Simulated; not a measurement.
Values are calculated unless marked as measured or tabulated.
The radium ion Ra45+, configuration [Kr] 4d7. Code: a radial shooting solver on a logarithmic mesh with Libxc functionals. Model: Dirac Kohn-Sham, PBE, spin-unpolarised, spherical densities, point nucleus; open shells are shared between the two j in proportion to 2j + 1; speed of light set to 274.072 atomic units (2 times the physical value, a model run).

Spin-orbit splittings of the eigenvalues, e(l+1/2) - e(l-1/2), with zeta = 2 splitting/(2l+1) and mean radii in bohr:

| shell | occ. | splitting (eV) | zeta (eV) | <r> j=l-1/2 | <r> j=l+1/2 |
|---|---|---|---|---|---|
| 2p | 6 | 610.8 | 407.2 | 0.05811 | 0.06032 |
| 3p | 6 | 140.5 | 93.68 | 0.1638 | 0.1676 |
| 3d | 10 | 36.40 | 14.56 | 0.1453 | 0.1465 |
| 4p | 6 | 44.42 | 29.61 | 0.3420 | 0.3477 |
| 4d | 7 | 11.15 | 4.459 | 0.3356 | 0.3373 |

Time and hardware: the calculation behind this took 0.1 s of wall time on one thread of Arm Neoverse V2. The host was shared, so the time is rough.
